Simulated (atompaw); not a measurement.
## Scattering properties, PAW (atompaw) potential for hafnium (Hf)

| Quantity | Value |
| --- | --- |
| Element | hafnium (Hf) |
| Generator | atompaw 4.2.0.5 |
| Type | PAW |
| Functional | LDA (PW92) |
| Relativity | scalar-relativistic |
| Frozen core | [Kr] 4d10 |
| Valence charge | 26 |
| Reference configuration | 4f14 5s2 5p6 5d3 6s1 6p0 |
| Partial waves | 5s (bound): rc 1.30 bohr; 6s (bound): rc 2.35 bohr; 5p (bound): rc 1.40 bohr; 6p (bound, empty): rc 2.15 bohr; 5d (bound): rc 2.35 bohr; 5d channel at 4.7 Ry: rc 2.35 bohr; 4f (bound): rc 1.00 bohr; 4f channel at -0.3 Ry: rc 1.00 bohr |
| Local potential | bessel scheme, radius 2.30 bohr |
| Core correction | smooth core density matched at 1.90 bohr |
| Augmentation charge | besselshape compensation charge, radius 1.85 bohr; PAW radius 2.35 bohr; waves and projectors: custom polynom vanderbiltortho |

The phase is arctan(r·u′/u) with u = r·R(r), unwrapped; energies in Ry, scanned from -7 to 5 Ry. A pole is an energy at which the radial function vanishes at the test radius. The pseudo phase is shifted by a multiple of π to meet the all-electron one at the reference energy, and phase errors are pseudo minus all-electron; the curves can meet again beyond the range given. Levels narrower than the energy grid can be missing from the lists of poles.

Question: For each channel, where are the poles, and over which energies does the pseudopotential scatter like the atom?

Answer:

```
channel  radius (bohr)  reference energy (Ry)  poles, all-electron  poles, pseudo  unbroken range about the reference energy with phases within 0.05 rad  phase error 1 Ry above the reference energy (rad)
      s           2.35                  -0.36          -4.73, 4.38    -4.73, 4.23                                                        the whole range                                             -0.002
      p           2.35                  -0.10                -2.21          -2.21                                                        the whole range                                             +0.000
      d           2.35                  -0.16                 1.18           1.19                                                        the whole range                                             +0.001
      f           2.35                  -1.15                -1.12          -1.12                                                              below 2.2                                             +0.000
```

Phases in the d channel:

| E (Ry) | all-electron | pseudo |
| --- | --- | --- |
| -7.00 | 1.406 | 1.406 |
| -6.52 | 1.400 | 1.400 |
| -6.04 | 1.393 | 1.393 |
| -5.56 | 1.384 | 1.385 |
| -5.08 | 1.375 | 1.375 |
| -4.60 | 1.364 | 1.364 |
| -4.12 | 1.350 | 1.351 |
| -3.64 | 1.334 | 1.334 |
| -3.16 | 1.313 | 1.313 |
| -2.68 | 1.285 | 1.285 |
| -2.20 | 1.245 | 1.246 |
| -1.72 | 1.183 | 1.183 |
| -1.24 | 1.069 | 1.069 |
| -0.76 | 0.790 | 0.790 |
| -0.28 | -0.166 | -0.166 |
| 0.20 | -1.147 | -1.147 |
| 0.68 | -1.440 | -1.440 |
| 1.16 | -1.566 | -1.565 |
| 1.64 | -1.645 | -1.644 |
| 2.12 | -1.708 | -1.707 |
| 2.60 | -1.771 | -1.770 |
| 3.08 | -1.847 | -1.846 |
| 3.56 | -1.956 | -1.955 |
| 4.04 | -2.149 | -2.149 |
| 4.52 | -2.576 | -2.576 |
| 5.00 | -3.418 | -3.417 |

Time and hardware: the atompaw run behind this took 41 s of wall time on one thread (processor not recorded).
